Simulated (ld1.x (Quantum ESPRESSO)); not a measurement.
**Pseudopotential generation for Mn: PAW, LDA (PZ), scalar-relativistic.**

manganese, PAW, made with ld1.x (Quantum ESPRESSO) 7.5 (LDA (PZ), scalar-relativistic). Core [Ar], reference 3d5 4s1.75 4p0 (charge +0.25). Waves: 4s (bound): rcut 2.10, rcutus 2.75 bohr; 4s channel at 0.05 Ry: rcut 2.10, rcutus 2.75 bohr; 4p (bound, empty): rcut 3.40, rcutus 3.65 bohr; 4p channel at 2.2 Ry: rcut 3.40, rcutus 3.65 bohr; 3d (bound): rcut 0.90, rcutus 1.15 bohr; 3d channel at 0.35 Ry: rcut 0.90, rcutus 1.15 bohr. Local part: all-electron potential smoothed inside 2.20 bohr (lloc = -2). Core correction: a·sin(br)/r model core, default radius (core density twice the valence density). Augmentation charge: PSQ, inside the norm-conserving radii.

All-electron outer shells of the reference configuration (LDA (PZ), scalar-relativistic, ld1.x):

| shell | level (eV) | outermost node (bohr) | outermost maximum (bohr) |
| --- | --- | --- | --- |
| 3s | -87.33 | 0.34 | 0.74 |
| 3p | -56.42 | 0.31 | 0.75 |
| 3d | -8.92 | – | 0.75 |
| 4s | -6.92 | 1.05 | 2.44 |
| 4p | -2.84 | 1.16 | 3.22 |

Problem. Does this generation succeed?

Solution. No. ld1.x (Quantum ESPRESSO) 7.5 stopped with "new_paw_hamiltonian: negative rho": the spherical valence density built from the smooth waves and the augmentation charge turned negative at some radius.

Timing: the run behind this lasted 0.15 s of wall time on one thread (processor not recorded).
